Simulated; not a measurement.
Reactions of CH$_{5}$FO$_{2}$Si$_{2}$, SMILES `O=C([SiH3])O[SiH2]F`.

Computed with an electronic-structure code on PBE0-D4/def2-TZVP structures; ΔE is electronic, products minus reactants. CCSD(T)/CBS is the MP2 limit (def2-TZVPP, def2-QZVPP) plus CCSD(T) − MP2 in def2-TZVPP, frozen cores. This one scheme is used for every species. DFT in def2-TZVPP. For As, Ge, Se outer-core shells are correlated without core-valence functions, which leaves a few kJ/mol of doubt a bond. Scalar relativity is left out up to krypton. Each species was taken in one conformer, which may not be the lowest.

```tsv
reaction	CCSD(T)/CBS(def2) (kcal/mol)
`O=C([SiH3])O[SiH2]F` + arsine → `O=C([SiH3])[AsH2]` + `O[SiH2]F`	8.4
`O=C([SiH3])O[SiH2]F` + `OC1=CS1` → `[SiH3]OC1=CS1` + `O=CO[SiH2]F`	?
`O=C([SiH3])O[SiH2]F` + `N[SiH2][SiH3]` → `N[SiH2][SiH2]F` + `O=C([SiH3])O[SiH3]`	6.6
`O=C([SiH3])O[SiH2]F` + `NC[SeH]` → `NC[Se][SiH3]` + `O=CO[SiH2]F`	?
`O=C([SiH3])O[SiH2]F` + `[AlH2][S][SiH3]` → `F[SiH2][S][AlH2]` + `O=C([SiH3])O[SiH3]`	?
`O=C([SiH3])O[SiH2]F` + `C#C[SiH2]CC` → `C#C[SiH2]C[SiH3]` + `CC(=O)O[SiH2]F`	-14.2
`O=C([SiH3])O[SiH2]F` + `CBN[SiH3]` → `CBN([SiH3])[SiH3]` + `O=CO[SiH2]F`	-12.2
`O=C([SiH3])O[SiH2]F` + `CO[SiH2]CF` → `FC[SiH2]O[SiH3]` + `CC(=O)O[SiH2]F`	-49.5
`O=C([SiH3])O[SiH2]F` + `[NH2][GeH3]` → `[SiH3][NH][GeH3]` + `O=CO[SiH2]F`	-16.3
`O=C([SiH3])O[SiH2]F` + `O[SiH](F)[SiH3]` → `F[SiH]([SiH3])O[SiH3]` + `O=CO[SiH2]F`	-27.6
```

(1) Fill in the missing values. (Estimate.)

Largest T1 diagnostic: 0.016, for `O=C([SiH3])O[SiH3]`.

Answers

(1) The calculation gave: `O=C([SiH3])O[SiH2]F` + `OC1=CS1` → `[SiH3]OC1=CS1` + `O=CO[SiH2]F`: -25.3 kcal/mol; `O=C([SiH3])O[SiH2]F` + `NC[SeH]` → `NC[Se][SiH3]` + `O=CO[SiH2]F`: -19.9 kcal/mol; `O=C([SiH3])O[SiH2]F` + `[AlH2][S][SiH3]` → `F[SiH2][S][AlH2]` + `O=C([SiH3])O[SiH3]`: +1.5 kcal/mol.

Wall times of runs on species here (4 to 15 atoms): PBE0-D4/def2-TZVPP single point (25 runs), 0.35 to 9.5 s each on 2 to 4 threads, plus one NVIDIA H100 GPU for one of the runs; PBE0-D4/def2-TZVP vibrational analysis (16 runs), 4.7 s to 5 min each on 2 to 4 threads, plus one NVIDIA H100 GPU for one of the runs. They ran on various AMD EPYC, Arm Neoverse and Intel Xeon processors (where recorded). Some hosts and some GPUs were shared with other jobs. The program was a development build.
